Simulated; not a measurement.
C3H9NSi can be A, `CC(=N)C[SiH3]`, or B, `C=C[SiH2]NC`.

Isolated molecules relaxed with PBE0-D4/def2-TZVP; ΔE leaves out vibrations. CBS: MP2 limit from def2 TZ/QZ plus the TZ coupled-cluster correction, frozen cores. Functionals use def2-TZVPP. B3LYP here is the variant with VWN-RPA as its local correlation; programs differ in this. One conformer a species, not always the lowest.

A:

```xyz
14

C     1.1875    0.5955    1.1394
C     0.8799   -0.2318   -0.0757
N     1.4357   -1.3336   -0.3710
C    -0.1867    0.3037   -0.9800
Si   -1.9050   -0.2747   -0.4568
H     1.8942    0.0899    1.7985
H     0.2751    0.8159    1.7008
H     1.6137    1.5575    0.8388
H     2.1217   -1.5925    0.3375
H    -0.0178   -0.0609   -1.9957
H    -0.1851    1.3977   -0.9929
H    -2.0121   -1.7488   -0.5829
H    -2.1697    0.1092    0.9571
H    -2.9312    0.3727   -1.3171
```

B:

Z-matrix (Å, degrees):
```
Si
C 1 1.860
N 1 1.717 2 108.9
H 1 1.497 2 107.2 3 125.6
H 1 1.490 2 112.6 3 -117.6
C 2 1.330 1 123.3 3 16.9
H 2 1.090 1 118.5 3 -162.2
C 3 1.447 1 123.8 2 -158.3
H 3 1.009 1 117.1 2 50.7
H 6 1.087 2 121.3 1 1.0
H 6 1.087 2 122.3 1 -179.2
H 8 1.094 3 110.9 1 152.3
H 8 1.093 3 109.4 1 34.3
H 8 1.098 3 113.8 1 -85.8
```

Task: Which isomer does CCSD(T)/CBS put lower? Give the gap. (An estimate is asked.)

Result: Computed: B, by 5.1 kcal/mol.

Task: Give E(B) − E(A) in kcal/mol with B3LYP-D4, B3LYP, MP2/def2-TZVPP, PBE0-D4, B2PLYP, CCSD(T)/def2-TZVPP, ωB97M-V. (An estimate is asked.)

Result: The calculation gave: B3LYP-D4 -4.9, B3LYP -5.3, MP2/def2-TZVPP -4.1, PBE0-D4 -2.9, B2PLYP -5.0, CCSD(T)/def2-TZVPP -4.0, ωB97M-V -4.4. None reverses the order clearly.

Largest T1 diagnostic: 0.012.

From PBE to PBE0 (25 % exact exchange), in def2-TZVPP and without D4, E(B) − E(A) moves by −1.0 kcal/mol. In def2-TZVPP, CCSD(T) changes the Hartree–Fock value by +2.9 kcal/mol (the triples alone add +0.7 kcal/mol) and MP2 changes it by +2.8 kcal/mol.

Wall-clock times of runs on species here (14 atoms): PBE0-D4/def2-TZVPP single point (2 runs), 2 to 5.5 s each; B97M-V/def2-TZVPP single point, 4.5 s; B3LYP-D4/def2-TZVPP single point (2 runs), 3.1 to 8.5 s each; PBE0-D4/def2-TZVP relaxation (2 runs), 21 to 47 s each; PBE0-D4/def2-TZVP vibrational analysis, 2 min; CCSD(T)/def2-TZVPP single point (2 runs), 2.3 to 5.3 min each. They ran on 4 threads of Arm Neoverse V1 or Intel Xeon 6975P-C. The hosts were shared with other jobs. The program was a development build.
